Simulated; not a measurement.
Ra9+, configuration [Xe] 4f14 5d10 6s1. All-electron calculation, non-relativistic Kohn-Sham, PBE, spin-polarised, spherical densities, point nucleus; open shells are filled with parallel spins first (spin-orbit coupling, left out, can overturn this in heavy ions); relativity is left out, which matters for an element this heavy. Program: a radial shooting solver on a logarithmic mesh with Libxc functionals.

Normalised radial functions P(r) = r R(r), r in bohr:

```
   r/bohr * 6s up (the largest magnitude, 0.944, reaches the edge; | marks zero)
0.0007593                             |*
 0.001021                             |*
 0.001362                             |*
 0.001831                             |*
 0.002442                             | *
 0.003256                             | *
 0.004378                             |  *
 0.005839                             |  *
 0.007788                             |  *
  0.01047                             |  *
  0.01397                             |  *
  0.01878                             |*
  0.02504                            *|
   0.0334                         *   |
  0.04491                        *    |
   0.0599                        *    |
  0.07989                             *
   0.1074                             |     *
   0.1433                             |       *
   0.1926                             |*
   0.2569                    *        |
   0.3426                   *         |
   0.4606                             |  *
   0.6144                             |               *
    0.826                             |        *
    1.102                 *           |
    1.469  *                          |
    1.976      *                      |
    2.635                   *         |
    3.514                           * |
    4.725                             *
```

6s up: eigenvalue -123.13 eV, 5 radial nodes at r = 0.0218, 0.0809, 0.200, 0.435, 0.948 bohr, <r> = 1.65 bohr, 90 % of the charge inside 2.29 bohr.

Time and hardware: the run behind this took 0.22 s of wall time on one thread (processor not recorded).
